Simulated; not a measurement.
Reactions of CH5FNSTa (`[CH3][Ta]([NH2])([F])=[S]`).

Program: an electronic-structure code. Geometries: PBE0-D4/def2-TZVP. ΔE: electronic, gas phase. CBS: MP2 limit from def2 TZ/QZ plus the TZ coupled-cluster correction, frozen cores. This one scheme is used for every species. Functionals use def2-TZVPP. Elements past krypton have def2 core potentials. For Sn, Ta outer-core shells are correlated without core-valence functions, which leaves a few kJ/mol of doubt a bond. Each species was taken in one conformer, which may not be the lowest.

```json
{"reaction": "`[CH3][Ta]([NH2])([F])=[S]` + HCl → `[NH2][Ta]([F])(=[S])[Cl]` + CH₄", "CCSD(T)/CBS(def2) (eV)": "-1.80"}
{"reaction": "`[CH3][Ta]([NH2])([F])=[S]` + H₂O → `[CH3][Ta]([OH])([F])=[S]` + NH₃", "CCSD(T)/CBS(def2) (eV)": "-0.47"}
{"reaction": "`[CH3][Ta]([NH2])([F])=[S]` + HCl → `[CH3][Ta]([NH2])(=[S])[Cl]` + H–F", "CCSD(T)/CBS(def2) (eV)": "?"}
{"reaction": "`[CH3][Ta]([NH2])([F])=[S]` + NH₃ → `[NH2][Ta]([NH2])([F])=[S]` + CH₄", "CCSD(T)/CBS(def2) (eV)": "?"}
{"reaction": "`[CH3][Ta]([NH2])([F])=[S]` + H–F → `[NH2][Ta]([F])([F])=[S]` + CH₄", "CCSD(T)/CBS(def2) (eV)": "-1.80"}
{"reaction": "`[CH3][Ta]([NH2])([F])=[S]` + H₂O → `[NH2][Ta]([OH])([F])=[S]` + CH₄", "CCSD(T)/CBS(def2) (eV)": "-1.54"}
{"reaction": "`[CH3][Ta]([NH2])([F])=[S]` + H–F → `[CH3][Ta]([F])([F])=[S]` + NH₃", "CCSD(T)/CBS(def2) (eV)": "?"}
{"reaction": "`[CH3][Ta]([NH2])([F])=[S]` + HCl → `[CH3][Ta]([F])(=[S])[Cl]` + NH₃", "CCSD(T)/CBS(def2) (eV)": "-0.63"}
{"reaction": "`[CH3][Ta]([NH2])([F])=[S]` + CH₃OH → `C[O][Ta]([NH2])([F])=[S]` + CH₄", "CCSD(T)/CBS(def2) (eV)": "-1.72"}
{"reaction": "`[CH3][Ta]([NH2])([F])=[S]` + `[OH][SnH]1[NH][SiH2]1` → `[NH2][Ta]([OH])([F])=[S]` + `[CH3][SnH]1[NH][SiH2]1`", "CCSD(T)/CBS(def2) (eV)": "-1.09"}
```

Fill in the missing values. (Best estimate.)

The program gave: `[CH3][Ta]([NH2])([F])=[S]` + HCl → `[CH3][Ta]([NH2])(=[S])[Cl]` + H–F: +0.01 eV; `[CH3][Ta]([NH2])([F])=[S]` + NH₃ → `[NH2][Ta]([NH2])([F])=[S]` + CH₄: -1.05 eV; `[CH3][Ta]([NH2])([F])=[S]` + H–F → `[CH3][Ta]([F])([F])=[S]` + NH₃: -0.68 eV.

Largest T1 diagnostic: 0.020, for `[CH3][Ta]([F])([F])=[S]`.

Wall-clock times of runs on species here (2 to 11 atoms): PBE0-D4/def2-TZVPP single point (18 runs), 0.15 to 22 s each on 2 to 4 threads, plus one NVIDIA H100 GPU for 2 of the runs; PBE0-D4/def2-TZVP vibrational analysis (17 runs), 0.8 s to 16 min each on 2 to 4 threads, plus one NVIDIA H100 GPU for 2 of the runs. They ran on various AMD EPYC and Arm Neoverse processors (where recorded). Some hosts and some GPUs were shared, so the times are rough. The program was a development build.
